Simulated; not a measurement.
Species: Lr II. Configuration: [Rn] 5f14 6d1 7s1 (not the ground configuration). Method: scalar-relativistic Kohn-Sham, PBE, spin-unpolarised, spherical densities, finite nucleus; Fermi nuclear charge, rms radius 5.95 fm (estimated from 0.836 A^(1/3) + 0.57 fm); computed with a radial shooting solver on a logarithmic mesh with Libxc functionals.

Normalised radial functions P(r) = r R(r), r in bohr:

```
   r/bohr * 5p, o 5d, + 6p (the largest magnitude, 1.46, reaches the edge; | marks zero, & curves that meet)
0.0006727                             &
 0.000919                             &
 0.001266                             &
 0.001729                             &
 0.002381                             &*
 0.003253                             &*
 0.004479                             o+*
  0.00612                             o+ *
 0.008427                             o+  *
  0.01161                             |o+  *
  0.01586                             |o +   *
  0.02183                             | o+     *
  0.02983                             |  +o   *
  0.04108                             | +  * o
  0.05612                           *+|        o
  0.07728                   *     +   |          o
   0.1056                  *      +   |      o
   0.1454                          o  &
   0.2002                o            |     +        *
   0.2735                o            |    +        *
   0.3767                     *   +   |  o
   0.5146  *                 +        |                    o
   0.7087    *                       +|                        o
   0.9682                  *          |           +   o
    1.333                           * |     o           +
    1.822                             *o           +
    2.509                             &     +
    3.455                             & +
     4.72                             &
      6.5                             &
    8.879                             &
```

5p: eigenvalue -326.23 eV, 3 radial nodes at r = 0.0512, 0.146, 0.341 bohr, <r> = 0.610 bohr, 90 % of the charge inside 0.866 bohr. 5d: eigenvalue -164.90 eV, 2 radial nodes at r = 0.134, 0.357 bohr, <r> = 0.702 bohr, 90 % of the charge inside 1.02 bohr. 6p: eigenvalue -36.642 eV, 4 radial nodes at r = 0.0510, 0.145, 0.327, 0.721 bohr, <r> = 1.51 bohr, 90 % of the charge inside 2.19 bohr.

The run behind this took 0.26 s of wall time on one thread (processor not recorded).
